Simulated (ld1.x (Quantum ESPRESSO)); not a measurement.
## PBE PAW dataset for bromine (Br), fully relativistic all-electron reference.

Input for ld1.x (Quantum ESPRESSO) 7.5:

```
&input
   title='Br', zed=35., rel=2, dft='PBE', iswitch=3,
   config='[Ar] 3d10 4s2 4p5', rel_dist='average',
   nld=5, rlderiv=1.65, eminld=-7.0, emaxld=5.0, deld=0.02
 /
 &inputp
   pseudotype=3, lpaw=.true., tm=.true., lloc=-1, rcloc=0.95,
   nlcc=.true., new_core_ps=.true., rcore=0.40,
   which_augfun='BESSEL', rmatch_augfun=0.40,
   file_pseudopw='Br.UPF', file_wfcaegen='ae.wfc', file_wfcncgen='nc.wfc', file_beta='beta', file_chi='chi', file_wfcusgen='us.wfc'
 /
6
4S  1  0   2.00   0.00  0.50  0.65  0.0
4S  1  0   0.00  -0.70  0.50  0.65  0.0
4P  2  1   5.00   0.00  1.10  1.50  0.0
4P  2  1   0.00   0.30  1.10  1.50  0.0
3D  3  2  10.00   0.00  0.50  0.70  0.0
3D  3  2   0.00  -4.40  0.50  0.70  0.0
 &test
   configts(1)='3d10 4s2 4p5'
 /
```

Command:

```bash
ld1.x < Br.in > Br.out
```

The program printed (shortened: banner, matrices, multipoles, cross overlaps and the repeated all-electron block are left out):

```
[... start of the log left out ...]
      Core charge pseudized with two Bessel functions
      Integrated core pseudo-charge :   9.19

     Fully relativistic calculation: |psi|^2

     Wfc 4S LC norm =  0.99988763 SC norm =  0.00010516 missing  0.00000721
     Speed at rcutus      0.214 a.u.,  v/c =  0.001563,  (v/c)^2 =  0.00000244

     Wfc 4P LC norm =  0.99992512 SC norm =  0.00007442 missing  0.00000046
     Speed at rcutus      1.224 a.u.,  v/c =  0.008929,  (v/c)^2 =  0.00007973

     Wfc 4P LC norm =  0.99992830 SC norm =  0.00005969 missing  0.00001201
     Speed at rcutus      1.206 a.u.,  v/c =  0.008803,  (v/c)^2 =  0.00007749

     Wfc 3D LC norm =  0.99942667 SC norm =  0.00057328 missing  0.00000005
     Speed at rcutus      3.601 a.u.,  v/c =  0.026276,  (v/c)^2 =  0.00069045

     Wfc 3D LC norm =  0.99943247 SC norm =  0.00056712 missing  0.00000041
     Speed at rcutus      3.624 a.u.,  v/c =  0.026447,  (v/c)^2 =  0.00069946
      Wfc-us  4S rcutus= 0.650  Estimated cut-off energy=   175.46 Ry
      Wfc-us  4S rcutus= 0.650  Estimated cut-off energy=   178.82 Ry
      Wfc-us  4P rcutus= 1.484  Estimated cut-off energy=    33.26 Ry
      Wfc-us  4P rcutus= 1.484  Estimated cut-off energy=    33.12 Ry
      Wfc-us  4P rcutus= 1.484  Estimated cut-off energy=    34.55 Ry
      Wfc-us  4P rcutus= 1.484  Estimated cut-off energy=    34.31 Ry
      Wfc-us  3D rcutus= 0.701  Estimated cut-off energy=   234.81 Ry
      Wfc-us  3D rcutus= 0.701  Estimated cut-off energy=   234.68 Ry
      Wfc-us  3D rcutus= 0.701  Estimated cut-off energy=   237.26 Ry
      l=   2 integral=    0.000004891 r(ikk)     1.007177575

 %%%%%%%%%%%%%%%%%%%%%%%%%%%%%%%%%%%%%%%%%%%%%%%%%%%%%%%%%%%%%%%%%%%%%%%%%%%%%%
     Error in routine compute_chi (1):
     chi too large beyond r_c
 %%%%%%%%%%%%%%%%%%%%%%%%%%%%%%%%%%%%%%%%%%%%%%%%%%%%%%%%%%%%%%%%%%%%%%%%%%%%%%

     stopping ...
```

The run stopped because the function χ = (ε − T − V_loc)φ does not vanish beyond the cutoff radius.

The run took about 0.18 s on one core of a shared server CPU.
